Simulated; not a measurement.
Starting geometry of a relaxation: [SiH2F]+, start shape: trigonal planar.

```xyz
4

Si     0.0340     0.0589     0.0000
H      1.5196     0.0589     0.0000
H     -0.7088     1.3455     0.0000
F     -0.8448    -1.4633     0.0000
```
Charge +1, spin multiplicity 1.

Level of theory: frozen-core CCSD(T)/def2-TZVP, restricted.

After 6 energy evaluations the energy has fallen by 19.1 kcal/mol and the intended bonds are there, in a shape that is trigonal planar. The end point (C2v): minimum.

Final geometry:
```xyz
4

Si     0.0305     0.0529     0.0000
H      1.4894    -0.0424     0.0000
H     -0.7815     1.2687     0.0000
F     -0.7385    -1.2791     0.0000
```

Bonds are judged by distance (1.2 times the sum of covalent radii, 1.32 for bridging hydrogen, 1.5 where pieces are held stiffly; atoms across a flat four-ring of two O, N, S or halogen bridges, and doubly bridged s-block atoms, are not joined).
